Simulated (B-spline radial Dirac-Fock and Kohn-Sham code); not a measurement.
## Energy-loss ionisation edge M1 (3s) of W

System: the W atom, configuration [Xe] 4f14 5d4 6s2. Level of theory: the first Born approximation with generalised oscillator strengths from a Dirac-Hartree-Slater potential (longitudinal and transverse terms; continuum final states only, so no white lines or fine structure); a radial finite-basis atomic code. The edge is taken at 2820.0 eV (tabulated value).

Input of the calculation (task.json; shells as n, l, electrons):

```json
{"items": [{
  "Z": 74,
  "q": 0,
  "cfg": [[1, 0, 2], [2, 0, 2], [2, 1, 6], [3, 0, 2], [3, 1, 6], [3, 2, 10], [4, 0, 2], [4, 1, 6], [4, 2, 10], [4, 3, 14], [5, 0, 2], [5, 1, 6], [5, 2, 4], [6, 0, 2]],
  "A": 184,
  "rrms": 5.3658,
  "do": "eels",
  "beams": [[60, 10], [60, 50], [80, 5], [80, 100], [100, 50], [120, 5], [120, 10], [120, 20], [120, 50], [200, 10], [200, 50], [200, 100], [300, 5], [300, 100]],
  "edges": {"M1": 2820.0}
}]}
```

Launch: `python xray2_run.py task.json out`

Edge shape dσ/dE in barn per eV:

```
E − edge (eV)  80 kV, 5 mrad  80 kV, 100 mrad  120 kV, 20 mrad
            1        0.00683            0.329           0.0947
            3        0.00661            0.328           0.0919
            6        0.00637            0.328           0.0889
           10        0.00616            0.331           0.0864
           15        0.00602            0.337           0.0846
           20        0.00594            0.343           0.0837
           30        0.00588            0.349           0.0832
           40        0.00586            0.351           0.0830
           50        0.00581            0.351           0.0825
           65        0.00568            0.348           0.0811
           80        0.00554            0.343           0.0794
          100        0.00538            0.336           0.0774
          125        0.00520            0.328           0.0754
          150        0.00502            0.320           0.0732
          200        0.00467            0.304           0.0689
          250        0.00435            0.289           0.0651
          300        0.00406            0.275           0.0614
```

For the first setting the maximum lies 1 eV above the edge. The intensity 300 eV above the edge is 59 % of the maximum.
